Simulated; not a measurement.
Results of a calculation; reference values are marked as such.
Mc I, 115 electrons, occupied as [Rn] 5f14 6d10 7s2 7p2 7d1 (a chosen configuration; the ground configuration is not known).

Code: a radial shooting solver on a logarithmic mesh with Libxc functionals. Model: Dirac Kohn-Sham, BLYP, spin-unpolarised, spherical densities, finite nucleus; open shells are shared between the two j in proportion to 2j + 1; Fermi nuclear charge, rms radius 6.1 fm (estimated from 0.836 A^(1/3) + 0.57 fm).

Energy parts (eV):
| part | energy |
|---|---|
| total | -1387276.85 |
| kinetic | 2045329.32 |
| electron-nucleus | -3901013.46 |
| Hartree | 488676.10 |
| exchange-correlation | -20268.80 |

Orbitals (lengths in bohr, moments of r in powers of bohr; <r^-3> diverges for s and p1/2; r(max) is where P^2 peaks):
[
 {"orbital": "1s1/2", "occ.": "2", "eigenvalue (eV)": "-205910.8", "<r^-3>": "-", "<r^2>": "0.0001280", "r(max)": "0.004891", "small-component weight": "2.20e-01"},
 {"orbital": "2s1/2", "occ.": "2", "eigenvalue (eV)": "-42406.59", "<r^-3>": "-", "<r^2>": "0.001805", "r(max)": "0.03282", "small-component weight": "5.49e-02"},
 {"orbital": "2p1/2", "occ.": "2", "eigenvalue (eV)": "-41466.23", "<r^-3>": "-", "<r^2>": "0.001140", "r(max)": "0.02088", "small-component weight": "5.58e-02"},
 {"orbital": "2p3/2", "occ.": "4", "eigenvalue (eV)": "-28815.23", "<r^-3>": "82260", "<r^2>": "0.002287", "r(max)": "0.03349", "small-component weight": "4.11e-02"},
 {"orbital": "3s1/2", "occ.": "2", "eigenvalue (eV)": "-11440.00", "<r^-3>": "-", "<r^2>": "0.01203", "r(max)": "0.09505", "small-component weight": "1.93e-02"},
 {"orbital": "3p1/2", "occ.": "2", "eigenvalue (eV)": "-10949.38", "<r^-3>": "-", "<r^2>": "0.01041", "r(max)": "0.08598", "small-component weight": "1.95e-02"},
 {"orbital": "3p3/2", "occ.": "4", "eigenvalue (eV)": "-7876.340", "<r^-3>": "22660", "<r^2>": "0.01638", "r(max)": "0.1103", "small-component weight": "1.51e-02"},
 {"orbital": "3d3/2", "occ.": "4", "eigenvalue (eV)": "-7078.391", "<r^-3>": "4115", "<r^2>": "0.01194", "r(max)": "0.08314", "small-component weight": "1.50e-02"},
 {"orbital": "3d5/2", "occ.": "6", "eigenvalue (eV)": "-6572.443", "<r^-3>": "2668", "<r^2>": "0.01344", "r(max)": "0.08898", "small-component weight": "1.41e-02"},
 {"orbital": "4s1/2", "occ.": "2", "eigenvalue (eV)": "-3317.513", "<r^-3>": "-", "<r^2>": "0.05408", "r(max)": "0.2108", "small-component weight": "7.58e-03"},
 {"orbital": "4p1/2", "occ.": "2", "eigenvalue (eV)": "-3070.175", "<r^-3>": "-", "<r^2>": "0.05209", "r(max)": "0.2046", "small-component weight": "7.54e-03"},
 {"orbital": "4p3/2", "occ.": "4", "eigenvalue (eV)": "-2186.895", "<r^-3>": "6731", "<r^2>": "0.07593", "r(max)": "0.2489", "small-component weight": "5.85e-03"},
 {"orbital": "4d3/2", "occ.": "4", "eigenvalue (eV)": "-1796.375", "<r^-3>": "1202", "<r^2>": "0.07169", "r(max)": "0.2348", "small-component weight": "5.61e-03"},
 {"orbital": "4d5/2", "occ.": "6", "eigenvalue (eV)": "-1658.208", "<r^-3>": "749.4", "<r^2>": "0.07835", "r(max)": "0.2460", "small-component weight": "5.28e-03"},
 {"orbital": "4f5/2", "occ.": "6", "eigenvalue (eV)": "-1146.774", "<r^-3>": "205.7", "<r^2>": "0.06643", "r(max)": "0.2002", "small-component weight": "4.92e-03"},
 {"orbital": "4f7/2", "occ.": "8", "eigenvalue (eV)": "-1105.762", "<r^-3>": "185.2", "<r^2>": "0.06933", "r(max)": "0.2049", "small-component weight": "4.78e-03"},
 {"orbital": "5s1/2", "occ.": "2", "eigenvalue (eV)": "-889.5231", "<r^-3>": "-", "<r^2>": "0.2071", "r(max)": "0.4187", "small-component weight": "2.92e-03"},
 {"orbital": "5p1/2", "occ.": "2", "eigenvalue (eV)": "-776.2904", "<r^-3>": "-", "<r^2>": "0.2132", "r(max)": "0.4209", "small-component weight": "2.82e-03"},
 {"orbital": "5p3/2", "occ.": "4", "eigenvalue (eV)": "-518.3161", "<r^-3>": "1960", "<r^2>": "0.3062", "r(max)": "0.5030", "small-component weight": "2.13e-03"},
 {"orbital": "5d3/2", "occ.": "4", "eigenvalue (eV)": "-351.9339", "<r^-3>": "319.4", "<r^2>": "0.3412", "r(max)": "0.5175", "small-component weight": "1.88e-03"},
 {"orbital": "5d5/2", "occ.": "6", "eigenvalue (eV)": "-316.1529", "<r^-3>": "194.8", "<r^2>": "0.3730", "r(max)": "0.5399", "small-component weight": "1.75e-03"},
 {"orbital": "6s1/2", "occ.": "2", "eigenvalue (eV)": "-178.1035", "<r^-3>": "-", "<r^2>": "0.8331", "r(max)": "0.8204", "small-component weight": "9.10e-04"},
 {"orbital": "6p1/2", "occ.": "2", "eigenvalue (eV)": "-135.4719", "<r^-3>": "-", "<r^2>": "0.9349", "r(max)": "0.8552", "small-component weight": "8.15e-04"},
 {"orbital": "5f5/2", "occ.": "6", "eigenvalue (eV)": "-118.1638", "<r^-3>": "41.14", "<r^2>": "0.4893", "r(max)": "0.5727", "small-component weight": "1.32e-03"},
 {"orbital": "5f7/2", "occ.": "8", "eigenvalue (eV)": "-110.2251", "<r^-3>": "36.40", "<r^2>": "0.5126", "r(max)": "0.5846", "small-component weight": "1.27e-03"},
 {"orbital": "6p3/2", "occ.": "4", "eigenvalue (eV)": "-77.9955", "<r^-3>": "409.3", "<r^2>": "1.444", "r(max)": "1.044", "small-component weight": "5.41e-04"},
 {"orbital": "6d3/2", "occ.": "4", "eigenvalue (eV)": "-28.0799", "<r^-3>": "46.04", "<r^2>": "2.283", "r(max)": "1.217", "small-component weight": "3.46e-04"},
 {"orbital": "6d5/2", "occ.": "6", "eigenvalue (eV)": "-23.1178", "<r^-3>": "26.30", "<r^2>": "2.623", "r(max)": "1.288", "small-component weight": "3.02e-04"},
 {"orbital": "7s1/2", "occ.": "2", "eigenvalue (eV)": "-21.6949", "<r^-3>": "-", "<r^2>": "4.686", "r(max)": "1.811", "small-component weight": "1.67e-04"},
 {"orbital": "7p1/2", "occ.": "0.666667", "eigenvalue (eV)": "-11.8798", "<r^-3>": "-", "<r^2>": "6.677", "r(max)": "2.065", "small-component weight": "1.15e-04"},
 {"orbital": "7p3/2", "occ.": "1.33333", "eigenvalue (eV)": "-5.9927", "<r^-3>": "35.97", "<r^2>": "12.57", "r(max)": "2.764", "small-component weight": "5.77e-05"},
 {"orbital": "7d3/2", "occ.": "0.4", "eigenvalue (eV)": "-0.6019", "<r^-3>": "0.6262", "<r^2>": "83.04", "r(max)": "6.168", "small-component weight": "7.33e-06"},
 {"orbital": "7d5/2", "occ.": "0.6", "eigenvalue (eV)": "-0.5365", "<r^-3>": "0.3435", "<r^2>": "95.81", "r(max)": "6.843", "small-component weight": "6.16e-06"}
]

The highest occupied level is 7d5/2 at -0.536 eV. The electron density at the nucleus is 4.611e+07 e/bohr^3.

The calculation behind this took 0.23 s of wall time on one thread (processor not recorded).
